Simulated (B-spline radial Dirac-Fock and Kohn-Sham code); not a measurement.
Photoabsorption cross section of Ac⁷⁺ by shell

System: the Ac⁷⁺ ion in the configuration [Xe] 4f14 5d10 6s2 6p2.

The run's input, task.json:

```json
{"items": [{
  "Z": 89,
  "q": 7,
  "cfg": [[1, 0, 2], [2, 0, 2], [2, 1, 6], [3, 0, 2], [3, 1, 6], [3, 2, 10], [4, 0, 2], [4, 1, 6], [4, 2, 10], [4, 3, 14], [5, 0, 2], [5, 1, 6], [5, 2, 10], [6, 0, 2], [6, 1, 2]],
  "A": 227,
  "rrms": 5.6697,
  "do": ["binding", "quiet", "photo", "scan"],
  "hv": [26.0, 52.8, 58.2, 91.9, 178.0, 228.0, 243.0, 281.0, 419.0, 674.0, 913.0, 1570.0, 1840.0, 1900.0, 4070.0, 10300.0, 17600.0, 20800.0, 30500.0, 61100.0, 64600.0, 67700.0, 74400.0, 121000.0]
}]}
```

Run with: `python xray_run.py task.json out`

Level of theory: independent-particle photoionisation in a Dirac-Hartree-Slater potential with a Latter tail, all multipoles, thresholds from Dirac-Fock ΔSCF; a radial finite-basis atomic code.

Computed thresholds (eV): K 106844.0, L1 19943.7, L2 19173.5, L3 15961.6, M1 5100.2, M2 4753.5, M3 4013.3, M4 3462.5, M5 3312.0, N1 1366.3, N2 1211.3, N3 1020.1, N4 771.0, N5 735.6, N6 406.8, N7 398.2, O1 367.3, O2 306.5, O3 263.8, O4 171.7, O5 165.4, P1 118.0, P2 100.7, P3 91.61.

```tsv
photon energy (eV)	total (b)	K (%)	L (%)	M (%)	N (%)	O (%)	P (%)
178	780400	–	–	–	–	87.1	12.9
228	347200	–	–	–	–	79.5	20.5
243	309700	–	–	–	–	79.0	21.0
281	497200	–	–	–	–	89.5	10.5
419	3.545e+06	–	–	–	86.4	12.7	0.9
674	3.586e+06	–	–	–	90.7	8.9	0.5
913	2.661e+06	–	–	–	91.1	8.5	0.4
1570	1.062e+06	–	–	–	89.6	10.0	0.4
1840	764400	–	–	–	88.9	10.7	0.5
1900	714400	–	–	–	88.7	10.8	0.5
4070	510900	–	–	74.7	21.6	3.5	0.2
10300	56140	–	–	76.3	19.5	3.9	0.3
17600	33620	–	58.3	31.6	8.2	1.8	0.2
20800	35140	–	74.2	19.5	5.0	1.1	0.1
30500	13140	–	75.0	18.9	4.9	1.1	0.1
61100	2072	–	75.6	18.4	4.8	1.1	0.1
64600	1783	–	75.6	18.3	4.8	1.1	0.1
67700	1570	–	75.6	18.3	4.8	1.1	0.1
74400	1216	–	75.6	18.3	4.8	1.1	0.2
121000	1440	77.5	17.0	4.1	1.1	0.3	0.0
```

Run: 9.5 s of CPU time on 1 thread of Neoverse-N1 (shared host), peak memory 0.40 GiB.
